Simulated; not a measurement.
`[OH][AlH][BH][SeH]` + `C=C(F)[SiH3]` → `C=C(F)[SiH2][SeH]` + `[BH2][AlH][OH]`  (formal exchange of groups at the Se–B bond)

Computed with an electronic-structure code on PBE0-D4/def2-TZVP structures; ΔE is electronic, products minus reactants. CCSD(T)/CBS is the MP2 limit (def2-TZVPP, def2-QZVPP) plus CCSD(T) − MP2 in def2-TZVPP, frozen cores. DFT in def2-TZVPP. For Se outer-core shells are correlated without core-valence functions, which leaves a few kJ/mol of doubt a bond. Scalar relativity is left out up to krypton. One conformer a species, not always the lowest.

| level | ΔE (eV) |
| --- | --- |
| PBE-D4 | 0.62 |
| PBE0 | 0.55 |

Question: What does CCSD(T)/CBS give? (An estimate is asked.)

Answer: Computed: +0.53 eV. The listed levels differ from it by 0.09, 0.02 eV.

Largest T1 diagnostic among the species: 0.014.

From PBE to PBE0 (25 % exact exchange), in def2-TZVPP and without D4, ΔE moves by −0.08 eV. In def2-TZVPP, CCSD(T) changes the Hartree–Fock value by +0.27 eV (the triples alone add +0.05 eV) and MP2 changes it by +0.25 eV.

CCSD(T)/CBS has its own doubt, a few kJ/mol and more with outer-core shells, so smaller differences from it don't rank the levels.

Wall times of runs on species here (7 to 10 atoms): PBE-D4/def2-TZVPP single point (4 runs), 1.6 to 3 s each on 2 to 4 threads; PBE0-D4/def2-TZVP vibrational analysis (3 runs), 46 s to 1.9 min each on 2 threads. They ran on various AMD EPYC and Arm Neoverse processors. The hosts were shared with other jobs. The program was a development build.
